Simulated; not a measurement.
Results of a calculation; reference values are marked as such.
U I, 92 electrons, occupied as [Rn] 5f3 6d1 7s2 (the NIST ground configuration). Code: a radial shooting solver on a logarithmic mesh with Libxc functionals. Model: scalar-relativistic Kohn-Sham, SCAN, spin-unpolarised, spherical densities, finite nucleus; meta-GGA in the generalised Kohn-Sham scheme; Fermi nuclear charge, rms radius 5.8571 fm.

Radial electron density D(r) = 4 pi r^2 rho(r):

r (bohr)  D(r) (e/bohr)
0.003176          81.59
0.004373          104.8
0.006023          124.2
0.008294          132.9
0.01142           127.7
0.01573           117.6
0.02166           123.5
0.02983           155.2
0.04108           180.7
0.05657           162.0
0.07791           143.3
0.1064            169.6
0.1466            153.5
0.2019            106.4
0.278             124.2
0.3828            93.41
0.5272            45.65
0.726             36.73
0.9998            21.22
1.377             11.62
1.896             6.472
2.611             2.619
3.596             1.150
4.952            0.4796
6.819            0.1026
9.391          0.008031
12.93         0.0002092

D(r) has 4 maxima, at r = 0.00856, 0.0424, 0.118, 0.292 bohr, and minima at 0.0173, 0.0749, 0.208 bohr, inside which lie 1.84, 10.85, 30.06 electrons.

Run time: the run behind this needed 0.12 s on one thread (processor not recorded).
